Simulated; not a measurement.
Reactions of C2H5FO2 (`COC(O)F`).

Gas-phase electronic energies from the program, PBE0-D4/def2-TZVP geometries. CCSD(T)/CBS is the MP2 limit (def2-TZVPP, def2-QZVPP) plus CCSD(T) − MP2 in def2-TZVPP, frozen cores. This one scheme is used for every species, atoms too. For atomizations the MP2-based limit and the directly extrapolated one differ by several kJ/mol either way, and by 10 to 25 for some Ge, Se and Sn compounds, so smaller differences from it don't rank the levels. DFT in def2-TZVPP. Open shells (•) are unrestricted, without spin–orbit coupling. Spin–orbit coupling would lower the free atoms: a little for C, F, O. Bonds to Se are less sure, by a few kJ/mol each and by 10 to 20 or more in all where they break to atoms, as the def2 sets lack core-valence functions. Scalar relativity is left out up to krypton. Each species was taken in one conformer, which may not be the lowest.

| reaction | ωB97X-V (kJ/mol) | HF/CBS(def2) (kJ/mol) | PBE-D4 (kJ/mol) |
| --- | --- | --- | --- |
| `COC(O)F` + HCl → `COC(O)Cl` + H–F | 28 | 45 | 17 |
| `COC(O)F` + CH₃OH → `COC(F)OC` + H₂O | -6 | -1 | -5 |
| `COC(O)F` + H₂Se → `COC(O)[SeH]` + H–F | 40 | 63 | 26 |
| `COC(O)F` → `[CH2]` (triplet) + `OC(O)F` | 407 | 254 | 400 |
| `COC(O)F` + `O[SiH3]` → `OC(F)O[SiH3]` + CH₃OH | 9 | 8 | 8 |
| `COC(O)F` + `C1NCS1` → `CN1CSC1` + `OC(O)F` | -28 | -21 | -32 |
| `COC(O)F` → `OC(O)CF` | 3 | 9 | 2 |
| `COC(O)F` + H–F → `OC(F)F` + CH₃OH | 3 | -7 | 2 |
| `COC(O)F` → 2 C• + F• + 5 H• + 2 O• | 3880 | 2693 | 3990 |
| `COC(O)F` + `[SiH3]C1BN1` → `CN1BC1[SiH3]` + `OC(O)F` | -28 | -24 | -35 |

Problem. Give the CCSD(T)/CBS values in the same order. (Best estimate.)

Solution. The calculation gave: 16, -10, 21, 392, 10, -32, -3, 11, 3877, -32 kJ/mol.

Largest T1 diagnostic: 0.014, for `[SiH3]C1BN1`.

Wall times of runs on species here (2 to 13 atoms): PBE-D4/def2-TZVPP single point (19 runs), 0.2 to 3.2 s each on 2 to 4 threads, plus one NVIDIA H100 GPU for one of the runs; PBE0-D4/def2-TZVP vibrational analysis (16 runs), 0.8 s to 2.9 min each on 2 to 4 threads. They ran on various AMD EPYC, Arm Neoverse and Intel Xeon processors (where recorded). Some hosts and some GPUs were shared, so the times are rough. The program was a development build.
